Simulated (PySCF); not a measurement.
**Substituent chemical shifts**

Parent skeleton `[NH:1]=[CH:2][SiH3:3]`; one hydrogen on atom 3 is replaced by X. Hydrogens on one atom are averaged.

Non-relativistic, one averaged value for each set of equivalent atoms, one conformer, no solvent model. σ from GIAO-PBE0/pcSseg-1; geometry: GFN2-xTB; PySCF 2.14.0 with density-fitted response routines.

References, each an isolated molecule treated in the same way: NH3 for ¹⁵N (267.73 ppm); ¹³C (186.93 ppm) and ²⁹Si (349.16 ppm) and ¹H (31.72 ppm) against TMS.

Task: Give δ (ppm) for X = N-pyrrolyl, NHCHO, SH, 4-pyridyl.

Result: 
```tsv
X	SMILES	N1	C2	Si3	H(C2)	H(Si3)
N-pyrrolyl	[H]/N=C\[SiH2]n1cccc1	460.7	186.3	-49.8	9.25	5.20
NHCHO	[H]/N=C\[SiH2]NC=O	478.3	183.0	-65.1	9.15	4.74
SH	[H]/N=C\[SiH2]S	451.7	189.5	-43.3	9.15	4.72
4-pyridyl	[H]/N=C\[SiH2]c1ccncc1	470.6	190.3	-53.2	9.68	4.79
```

Task: Which position responds most, and to which substituents?

Result: N1: from 451.7 ppm with SH to 478.3 ppm with NHCHO.

Experimental scales use liquid or dissolved standards, which lie at an offset from isolated NH3 (liquid NH3: subtract about 20 ppm). Unscaled 15N shifts of sp2 nitrogen come out 20 to 40 ppm too high even then.

Cost: 4 timed runs behind this (PBE0/pcSseg-1 NMR shielding; inputs of 9 to 17 atoms) needed 14 to 51 s of wall time each, on one thread of Arm Neoverse N1 or Arm Neoverse V1. The hosts were shared with other jobs.
